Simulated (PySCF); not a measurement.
PySCF 2.14 output of an unrestricted LDA calculation on a single atom or ion in ANO-RCC-VTZP (9s8p5d3f2g, 97 functions), with the spin-free X2C one-electron Hamiltonian (Gaussian nucleus):

```
SCF conv_tol = 1e-09
number electrons alpha = 45  beta = 43
    P. A. M. Dirac.,  Math. Proc. Cambridge Philos. Soc. 26, 376 (1930)
    F. Bloch.,  Z. Phys. 57, 545 (1929)
    S. H. Vosko, L. Wilk, and M. Nusair.,  Can. J. Phys. 58, 1200 (1980)
cycle= 1 E= -24965.9254129905  delta_E= -0.0113  |g|= 0.038  |ddm|= 0.224
cycle= 2 E= -24965.925799234  delta_E= -0.000386  |g|= 0.0322  |ddm|= 0.0733
cycle= 3 E= -24965.9261793814  delta_E= -0.00038  |g|= 0.00136  |ddm|= 0.0239
cycle= 4 E= -24965.9261808746  delta_E= -1.49e-06  |g|= 8.46e-05  |ddm|= 0.00265
cycle= 5 E= -24965.9261808802  delta_E= -5.59e-09  |g|= 1.43e-05  |ddm|= 0.000187
cycle= 6 E= -24965.9261808803  delta_E= -1.24e-10  |g|= 6.06e-07  |ddm|= 2.34e-05
converged SCF energy = -24965.9261808803  <S^2> = 2.0002607  2S+1 = 3.0001738
```

The run itself started from symmetry-adapted Hartree-Fock orbitals and held the occupation by maximum overlap, on a logarithmic radial grid, so the iterations belong to that start.

Question: Which element, charge and spin multiplicity is this?

Answer: Ra (radium, neutral), multiplicity 3; the state was [Rn] 7s1 7p1, high-spin 3P determinant (an excited configuration).

Spin-orbit coupling, absent here, splits the open shell strongly.
